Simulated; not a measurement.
One change: `CN1C[SiH]1O` becomes `O[SiH]1CN1`.

PBE0-D4/def2-TZVP geometries, multiplicity 1. Each molecule was computed in one conformer, which needn't be the lowest.

```
                                      property  `CN1C[SiH]1O`
zero-point energy (PBE0-D4/def2-TZVP) / kJ/mol          245.2
         HOMO–LUMO gap (B3LYP/def2-TZVPP) / eV           6.60
            LUMO energy (PBE0/def2-TZVPP) / eV           0.73
       HOMO–LUMO gap (ωB97M-V/def2-TZVPP) / eV          10.99
         HOMO energy (ωB97M-V/def2-TZVPP) / eV          -8.73
             LUMO energy (PBE/def2-TZVPP) / eV          -0.18
```

Give the same properties after the change, and the shifts. (An estimate is asked.)

The calculation gave: 
```tsv
property	`O[SiH]1CN1`	shift
zero-point energy (PBE0-D4/def2-TZVP) / kJ/mol	171.6	-73.6
HOMO–LUMO gap (B3LYP/def2-TZVPP) / eV	7.00	0.40
LUMO energy (PBE0/def2-TZVPP) / eV	0.74	0.01
HOMO–LUMO gap (ωB97M-V/def2-TZVPP) / eV	11.43	0.44
HOMO energy (ωB97M-V/def2-TZVPP) / eV	-9.15	-0.42
LUMO energy (PBE/def2-TZVPP) / eV	-0.18	0.00
```

The zero-point energy changes by -73.6 kJ/mol with -9 modes.

Positive LUMOs are unbound, so they and the gaps depend on the basis.

B3LYP here is the variant with VWN-RPA as its local correlation; programs differ in this.

Wall times of runs on species here (9 to 12 atoms): PBE0-D4/def2-TZVPP single point (2 runs), 1.6 to 2.4 s each; PBE0-D4/def2-TZVP vibrational analysis (2 runs), 85 to 97 s each. They ran on 2 to 4 threads of Arm Neoverse V2 or Intel Xeon 6985P-C. The hosts were shared with other jobs. The program was a development build.
